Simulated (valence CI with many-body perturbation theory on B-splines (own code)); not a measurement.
From CI to CI+MBPT in Th67+

Calculated by configuration interaction combined with many-body perturbation theory (CI+MBPT): five valence electrons over a frozen Dirac-Fock core [Ar], radial functions for each j: 7 s, 7 p, 8 d, 6 f, 4 g, 1 h, with the one-electron correlation potential Σ1, the two-electron term Σ2, the three-electron term Σ3, Breit, model QED; selected CI, second order for the rest (own B-spline code, finite nucleus).

The last digits are not significant, and no measured levels were compared; by estimate large intervals hold to a few tenths of a per cent, small ones and those within an open d or f shell to about a per cent. The list stops below the first excitations out of the core. Only levels of the ground parity were solved; by the run's estimate the other parity begins above the list, which can be wrong where configurations are misplaced.

Each rung adds one term. CI alone is the Dirac-Coulomb CI over the frozen core; QED comes last and gives the full result, which names the levels. Energies are above (3d3/2^4 3d5/2) J=5/2 on the same rung, in eV.

Levels are named by their leading jj configuration (3d3/2^4 stands for four electrons in 3d with j = 3/2), which in mixed levels can hold well under half, so a name can repeat and another be missing. Letters in brackets count levels of one name in rising energy.

| Level | CI alone | + Σ1 | + Σ2 | + Σ3 | + Breit | Full |
| --- | --- | --- | --- | --- | --- | --- |
| (3d3/2^3 3d5/2^2) J=5/2 [a] | 164.84 | 165.28 | 166.31 | 166.52 | 163.19 | 163.64 |
| (3d3/2^3 3d5/2^2) J=7/2 [a] | 180.21 | 180.65 | 181.48 | 181.63 | 176.83 | 177.28 |
| (3d3/2^3 3d5/2^2) J=11/2 | 183.41 | 183.85 | 185.08 | 185.06 | 177.28 | 177.73 |
| (3d3/2^3 3d5/2^2) J=3/2 [a] | 182.15 | 182.59 | 183.14 | 183.20 | 180.24 | 180.69 |
| (3d3/2^3 3d5/2^2) J=9/2 | 190.45 | 190.89 | 191.70 | 191.80 | 185.77 | 186.22 |
| (3d3/2^3 3d5/2^2) J=5/2 [b] | 195.36 | 195.80 | 196.12 | 196.35 | 191.64 | 192.09 |
| (3d3/2^3 3d5/2^2) J=7/2 [b] | 200.80 | 201.24 | 201.63 | 201.63 | 196.76 | 197.21 |
| (3d3/2^3 3d5/2^2) J=1/2 | 201.58 | 202.03 | 202.11 | 202.30 | 198.89 | 199.35 |
| (3d3/2^3 3d5/2^2) J=3/2 [b] | 224.67 | 225.12 | 224.92 | 225.04 | 222.43 | 222.89 |

Q: How does the ionisation energy move along the ladder, and which term matters most?

A: CI alone 7805.5, + Σ1 7807.8, + Σ2 7819.1, + Σ3 7819.4, + Breit 7814.8, + QED 7814.8 eV. The largest step is Σ2, 11.4 eV. NIST lists 7810 ± 40 eV (theoretical).

Timing: the run behind this took 95 s of wall time on one thread of Arm Neoverse V1. The host was shared with other jobs, which can slow a run.
